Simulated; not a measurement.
All-electron atom: the rutherfordium ion Rf4+ in [Rn] 5f14.

Calculated with a radial shooting solver on a logarithmic mesh with Libxc functionals: Dirac Kohn-Sham, PBE, spin-unpolarised, spherical densities, finite nucleus; Fermi nuclear charge, rms radius 5.95 fm (estimated from 0.836 A^(1/3) + 0.57 fm).

Energy parts (eV):
total: -1053358.53
kinetic: 1397346.06
electron-nucleus: -2815406.57
Hartree: 381155.12
exchange-correlation: -16453.14

Orbitals (lengths in bohr, moments of r in powers of bohr; <r^-3> diverges for s and p1/2):
| orbital | occ. | eigenvalue (eV) | <r^-3> | small-component weight |
|---|---|---|---|---|
| 1s1/2 | 2 | -157159.9 | - | 1.71e-01 |
| 2s1/2 | 2 | -30863.67 | - | 4.13e-02 |
| 2p1/2 | 2 | -29954.35 | - | 4.17e-02 |
| 2p3/2 | 4 | -22762.73 | 55710 | 3.32e-02 |
| 3s1/2 | 2 | -8112.621 | - | 1.44e-02 |
| 3p1/2 | 2 | -7681.081 | - | 1.44e-02 |
| 3p3/2 | 4 | -5972.027 | 14610 | 1.19e-02 |
| 3d3/2 | 4 | -5295.056 | 2631 | 1.18e-02 |
| 3d5/2 | 6 | -4977.574 | 1864 | 1.12e-02 |
| 4s1/2 | 2 | -2238.093 | - | 5.48e-03 |
| 4p1/2 | 2 | -2033.256 | - | 5.40e-03 |
| 4p3/2 | 4 | -1561.235 | 4122 | 4.42e-03 |
| 4d3/2 | 4 | -1239.668 | 715.5 | 4.20e-03 |
| 4d5/2 | 6 | -1157.990 | 490.6 | 3.98e-03 |
| 4f5/2 | 6 | -734.3747 | 129.6 | 3.63e-03 |
| 4f7/2 | 8 | -711.1676 | 119.1 | 3.54e-03 |
| 5s1/2 | 2 | -558.9345 | - | 1.96e-03 |
| 5p1/2 | 2 | -471.8502 | - | 1.86e-03 |
| 5p3/2 | 4 | -345.4341 | 1095 | 1.47e-03 |
| 5d3/2 | 4 | -218.2808 | 165.6 | 1.24e-03 |
| 5d5/2 | 6 | -199.8221 | 111.0 | 1.16e-03 |
| 6s1/2 | 2 | -115.2075 | - | 4.95e-04 |
| 6p1/2 | 2 | -87.8777 | - | 4.09e-04 |
| 6p3/2 | 4 | -66.7155 | 171.6 | 2.84e-04 |
| 5f5/2 | 6 | -57.4460 | 17.66 | 6.97e-04 |
| 5f7/2 | 8 | -54.4325 | 15.74 | 6.63e-04 |
| 6d3/2 | 0 | -36.9031 | 15.27 | 1.53e-04 |
| 7s1/2 | 0 | -35.9728 | - | 1.04e-04 |
| 6d5/2 | 0 | -35.2347 | 10.01 | 1.39e-04 |
| 7p1/2 | 0 | -29.1219 | - | 8.42e-05 |
| 7p3/2 | 0 | -25.1252 | 35.96 | 7.01e-05 |

The highest occupied level is 5f7/2 at -54.432 eV. The electron density at the nucleus is 1.719e+07 e/bohr^3.

The run behind this took 0.29 s on one thread (processor not recorded).
